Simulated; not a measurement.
`CC(F)=[Se]` + H₂O → `OC(F)=[Se]` + CH₄ at 600 K and 1 bar (formal hydrolysis of a C–C bond).

Computed with an electronic-structure code on PBE0-D4/def2-TZVP structures; ΔE is electronic, products minus reactants. CCSD(T)/CBS is the MP2 limit (def2-TZVPP, def2-QZVPP) plus CCSD(T) − MP2 in def2-TZVPP, frozen cores. This one scheme is used for every species. For Se outer-core shells are correlated without core-valence functions, which leaves a few kJ/mol of doubt a bond. Scalar relativity is left out up to krypton. One conformer a species, not always the lowest.

```tsv
species	CCSD(T)/CBS energy (Eh)	H − E (kJ/mol)	S (J/(mol·K))
`CC(F)=[Se]`	-2578.37885	161.2	362.8
H₂O	-76.37941	76.8	212.8
`OC(F)=[Se]`	-2614.29916	96.9	339.4
CH₄	-40.46206	140.4	215.7
```

H − E and S are ideal-gas, rigid-rotor, harmonic terms from PBE0-D4/def2-TZVP, for one conformer and one mirror image of each species. 1 Eh = 2625.50 kJ/mol, R = 8.31446 J/(mol·K).

**Question.** By hand: ΔE, ΔH, ΔS and ΔG.

**Answer.** ΔE = (-2614.29916) + (-40.46206) − (-2578.37885) − (-76.37941) = -0.00296 Eh = -7.8 kJ/mol. Δ(H − E) = 96.9 + 140.4 − 161.2 − 76.8 = -0.7, so ΔH = -8.5 kJ/mol. ΔS = 339.4 + 215.7 − 362.8 − 212.8 = -20.5 J/(mol·K). ΔG = -8.5 − 600 × (-20.5)/1000 = 3.8 kJ/mol.

**Question.** By hand: the equilibrium constant, and the temperature at which ΔG would vanish if ΔH and ΔS stayed fixed.

**Answer.** log₁₀ K = −ΔG/(RT ln 10) = -0.3. ΔG = 0 at ΔH/ΔS = 415 K, though so small a ΔH makes that figure unsure.

TΔS isn't small against ΔH here. The sign of ΔG lies within the doubt. A doubt of 5 kJ/mol in ΔE shifts log₁₀ K by 0.4 here. Other conformers and mirror images would add mixing entropy, several J/(mol·K) or more a flexible species. These are equilibria of isolated gas molecules and say nothing of rates. Largest T1 diagnostic: 0.016 (customary marks: 0.02 for closed shells, 0.045 for open ones).

Wall times of runs on species here (3 to 7 atoms): PBE0-D4/def2-TZVPP single point (4 runs), 0.2 to 4.4 s each; CCSD(T)/def2-QZVPP single point (2 runs), 1.4 to 4.8 s each; PBE0-D4/def2-TZVP relaxation (4 runs), 0.8 to 30 s each; MP2/def2-QZVPP single point (2 runs), 14 to 32 s each; CCSD(T)/def2-TZVPP single point (4 runs), 0.3 s to 2.1 min each; PBE0-D4/def2-TZVP vibrational analysis (4 runs), 0.8 s to 2.1 min each. They ran on 2 threads of Arm Neoverse V1 (where recorded). Some hosts were shared with other jobs. The program was a development build.
